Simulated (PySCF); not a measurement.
Species: 4-(methylsulfonyl)phenol, C7H8O3S.
SMILES with atom numbers: `[CH3:1][S:2](=[O:3])(=[O:4])[c:5]1[cH:6][cH:7][c:8]([OH:9])[cH:10][cH:11]1` (hydrogens: H12, H13, H14 on C1; H15 on C6; H16 on C7; H17 on O9; H18 on C10; H19 on C11)

Method: PySCF, PBE0-D3(BJ)/def2-SVP geometry optimisation, gas phase; density fitting, grid level 2; the optimiser is geomeTRIC in internal coordinates, started from a GFN2-xTB structure.

Step 0: E = -24332.1865 eV
```
atom  x, y, z in Å  |  force x, y, z in eV/Å
C1      2.8221    0.6383   -0.3495   -0.628  -0.756   0.207
S2      1.9830   -0.9226    0.0643   -0.169   1.300  -0.286
O3      2.1837   -1.8405   -1.0243   -0.001  -0.750  -1.448
O4      2.4049   -1.3220    1.3791    0.286  -0.073   1.608
C5      0.2581   -0.4482    0.1177    0.809  -0.104  -0.078
C6     -0.5187   -0.5896   -1.0147   -0.086  -0.042  -0.104
C7     -1.8436   -0.1949   -0.9856    0.036   0.014   0.090
C8     -2.3823    0.3415    0.1824   -0.684   0.183  -0.068
O9     -3.6715    0.7433    0.2606    0.287  -0.074   0.046
C10    -1.5864    0.4745    1.3213   -0.073  -0.005  -0.127
C11    -0.2657    0.0771    1.2848   -0.117   0.014   0.103
H12     2.4476    0.9751   -1.3072   -0.182   0.196  -0.477
H13     3.8854    0.4404   -0.4043    0.507  -0.269   0.017
H14     2.6066    1.3531    0.4336   -0.098   0.389   0.382
H15    -0.0778   -1.0243   -1.8978    0.159  -0.203  -0.464
H16    -2.4671   -0.3065   -1.8625   -0.240  -0.056  -0.374
H17    -4.1261    0.5852   -0.5763    0.140  -0.010   0.072
H18    -2.0285    0.8826    2.2156   -0.200   0.184   0.425
H19     0.3667    0.1469    2.1553    0.254   0.063   0.476
```

Q: Estimate the geometry and energy of step 1. (The exact step hangs on the optimiser's Hessian estimate; all steps are aligned on step 0, rigid shifts and turns removed.)

A: E = -24332.2988 eV, largest force 0.247 eV/Å
```
atom  x, y, z in Å  |  force x, y, z in eV/Å
C1      2.8275    0.6144   -0.3571    0.110   0.107  -0.021
S2      1.9824   -0.8989    0.0641    0.034  -0.205   0.039
O3      2.1580   -1.8217   -1.0610   -0.009   0.137   0.196
O4      2.3916   -1.2641    1.4226   -0.049   0.067  -0.233
C5      0.2758   -0.4183    0.1141   -0.076  -0.038   0.002
C6     -0.5096   -0.5727   -1.0254    0.057  -0.007  -0.051
C7     -1.8451   -0.1932   -0.9907   -0.075  -0.002  -0.058
C8     -2.3970    0.3337    0.1840    0.085  -0.003   0.050
O9     -3.6781    0.7203    0.2725   -0.057   0.004  -0.029
C10    -1.6007    0.4665    1.3307   -0.041   0.017   0.043
C11    -0.2695    0.0837    1.2972    0.080   0.021   0.051
H12     2.4746    0.9668   -1.3358    0.018  -0.041   0.034
H13     3.8973    0.3582   -0.4003   -0.072   0.004   0.006
H14     2.6416    1.3634    0.4248    0.017  -0.049  -0.023
H15    -0.0668   -1.0035   -1.9273   -0.017   0.010   0.032
H16    -2.4733   -0.3142   -1.8797    0.024   0.003   0.026
H17    -4.1202    0.5687   -0.5700   -0.020   0.005  -0.002
H18    -2.0566    0.8630    2.2408    0.017  -0.017  -0.031
H19     0.3585    0.1572    2.1893   -0.024  -0.012  -0.032
```

The energy changes by -0.1122 eV. The first-order estimate −F·Δx gives -0.2475 eV and the mean of the old and new forces, exact on a quadratic surface, -0.1125 eV. The step makes an angle of 64° with the force vector and moves no atom by more than 0.083 Å.

What follows is the cost of the whole optimisation. Time: 98 s wall; peak memory 0.94 GiB. Hardware: AMD EPYC 9R45, one thread, on a shared host.
